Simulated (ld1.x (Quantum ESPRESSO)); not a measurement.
## Pseudopotential generation for Tm (Z = 69): TM, PBE, scalar-relativistic.

thulium (Tm), norm-conserving Troullier–Martins (Kleinman–Bylander form), made with ld1.x (Quantum ESPRESSO) 7.5 (PBE, scalar-relativistic). Core [Xe], reference 4f13 5d1 6s1 6p0. Waves: 6p (bound, empty): rc 3.35 bohr; 5d (bound): rc 0.65 bohr; 4f (bound): rc 1.30 bohr; 6s (bound): rc 1.45 bohr. Local part: the s channel. Core correction: Bessel-smoothed model core inside 0.55 bohr.

**Question.** Does the generator finish with these settings?

**Answer.** No. ld1.x (Quantum ESPRESSO) 7.5 stopped with "run_pseudo: Errors in PS-KS equation": the pseudo-atom solver did not find the valence states with the expected number of nodes, which is the usual sign of a ghost state. The 5d radius of 0.65 bohr lies inside the outermost node of the all-electron wave at 0.72 bohr; The 6s radius of 1.45 bohr lies inside the outermost node of the all-electron wave at 1.49 bohr. Before that it printed "Warning: n=4, l=3 expected 0 nodes, found *".

The calculation behind this lasted 0.9 s of wall time on one thread (processor not recorded).
